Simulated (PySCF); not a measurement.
31P chemical shifts

- geometry from GFN2-xTB
- NMR shieldings at PBE0/pcSseg-1/GIAO
- program: PySCF 2.14.0 with density-fitted response routines
- one computed conformer, no solvent, relativity neglected, one averaged value for each set of equivalent atoms

Shieldings were converted by a linear fit to measured shifts: 31P: δ = 270.09 − 0.828σ (rms 18.1 ppm, 64 shifts vs H3PO4, solution or neat liquid). A few per cent of atoms miss by over 2 rms, more outside the fitted compound classes.

Task: Give the 31P shifts of `CP1CCP([SiH3])CC1`, `O=[P@]1(P)C=Cc2ccccc21`.

Result: 
```
                                                                  compound                                               environment  δ (ppm)
                 [CH3:1][P:2]1[CH2:3][CH2:4][P:5]([SiH3:6])[CH2:7][CH2:8]1        P2: phosphorus bonded to 3 C, in a 6-membered ring    -48.4
                 [CH3:1][P:2]1[CH2:3][CH2:4][P:5]([SiH3:6])[CH2:7][CH2:8]1    P5: phosphorus bonded to 2 C, Si, in a 6-membered ring    -88.5
[O:1]=[P@:2]1([PH2:3])[CH:4]=[CH:5][c:6]2[cH:7][cH:8][cH:9][cH:10][c:11]21  P2: phosphorus bonded to 2 C, O, P, in a 5-membered ring     27.3
[O:1]=[P@:2]1([PH2:3])[CH:4]=[CH:5][c:6]2[cH:7][cH:8][cH:9][cH:10][c:11]21                           P3: phosphorus bonded to P, 2 H   -170.0
```

Task: Order these by 31P shift, lowest first.
A. Cc1scpc1N(C)C
B. Cc1cpc(N(C)C)s1
C. CC#C[P@](=O)(O)CC(F)(F)F
D. C=CC[P@@](=O)(O)C(F)=C(F)F

Result: C (-0.7 ppm, phosphorus bonded to 2 C, 2 O), D (22.1 ppm, phosphorus bonded to 2 C, 2 O), B (94.1 ppm, phosphorus bonded to 2 C, in a 5-membered ring), A (185.1 ppm, phosphorus bonded to 2 C, in a 5-membered ring).

Run times: 6 timed runs behind this (PBE0/pcSseg-1 NMR shielding; inputs of 17 to 22 atoms) took 34 s to 1.8 min of wall time each (median 52 s), on one thread of various Arm Neoverse processors (where recorded). Some hosts were shared, so the times are rough.
